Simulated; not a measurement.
`CC(C)(C)O[Si]Cl` + `[Cl][Ge][Cl]` → `Cl[Si]Cl` + `CC(C)(C)[O][Ge][Cl]` at 500 K and 1 bar (redistribution).

Computed with an electronic-structure code on PBE0-D4/def2-TZVP structures; ΔE is electronic, products minus reactants. CCSD(T)/CBS is the MP2 limit (def2-TZVPP, def2-QZVPP) plus CCSD(T) − MP2 in def2-TZVPP, frozen cores. This one scheme is used for every species. For Ge outer-core shells are correlated without core-valence functions, which leaves a few kJ/mol of doubt a bond. Scalar relativity is left out up to krypton. Each species was taken in one conformer, which may not be the lowest.

```json
{"species": "`CC(C)(C)O[Si]Cl`", "CCSD(T)/CBS energy (Eh)": "-981.73688", "H − E (kJ/mol)": "398.3", "S (J/(mol·K))": "484.1"}
{"species": "`[Cl][Ge][Cl]`", "CCSD(T)/CBS energy (Eh)": "-2995.74627", "H − E (kJ/mol)": "30.1", "S (J/(mol·K))": "323.9"}
{"species": "`Cl[Si]Cl`", "CCSD(T)/CBS energy (Eh)": "-1208.69388", "H − E (kJ/mol)": "30.7", "S (J/(mol·K))": "309.5"}
{"species": "`CC(C)(C)[O][Ge][Cl]`", "CCSD(T)/CBS energy (Eh)": "-2768.77263", "H − E (kJ/mol)": "396.9", "S (J/(mol·K))": "497.5"}
```

H − E and S are ideal-gas, rigid-rotor, harmonic terms from PBE0-D4/def2-TZVP, for one conformer and one mirror image of each species. 1 Eh = 2625.50 kJ/mol, R = 8.31446 J/(mol·K).

Question: By hand: ΔE, ΔH, ΔS and ΔG.

Answer: ΔE = (-1208.69388) + (-2768.77263) − (-981.73688) − (-2995.74627) = 0.01664 Eh = 43.7 kJ/mol. Δ(H − E) = 30.7 + 396.9 − 398.3 − 30.1 = -0.8, so ΔH = 42.9 kJ/mol. ΔS = 309.5 + 497.5 − 484.1 − 323.9 = -1.0 J/(mol·K). ΔG = 42.9 − 500 × (-1.0)/1000 = 43.4 kJ/mol.

Question: By hand: the equilibrium constant, and the temperature at which ΔG would vanish if ΔH and ΔS stayed fixed.

Answer: log₁₀ K = −ΔG/(RT ln 10) = -4.5. ΔH and −TΔS have one sign here, so there is no such temperature.

The number of gas molecules stays the same, so ΔS is small and ΔH decides. A doubt of 5 kJ/mol in ΔE shifts log₁₀ K by 0.5 here. Other conformers and mirror images would add mixing entropy, several J/(mol·K) or more a flexible species. Modes under 60 cm⁻¹, often nearly free rotors, make the harmonic entropy too high. These are equilibria of isolated gas molecules and say nothing of rates. Largest T1 diagnostic: 0.013 (customary marks: 0.02 for closed shells, 0.045 for open ones).

ΔS is within the doubt of such terms, so its sign, and with it that verdict, could turn.

Wall times of runs on species here (3 to 16 atoms): PBE0-D4/def2-TZVPP single point (4 runs), 1.1 to 6.5 s each on 2 to 4 threads, plus one NVIDIA H100 GPU for 2 of the runs; MP2/def2-QZVPP single point (2 runs), 7 to 11 s each on one NVIDIA H100 GPU, with 2 to 4 threads; PBE0-D4/def2-TZVP relaxation (4 runs), 6 to 16 s each on 2 to 4 threads, plus one NVIDIA H100 GPU for 2 of the runs; PBE0-D4/def2-TZVP vibrational analysis (4 runs), 6.5 s to 2.6 min each on 2 to 4 threads, plus one NVIDIA H100 GPU for 2 of the runs. They ran on AMD EPYC 7R13 or Arm Neoverse V1 (where recorded). Some hosts and some GPUs were shared with other jobs. The program was a development build.
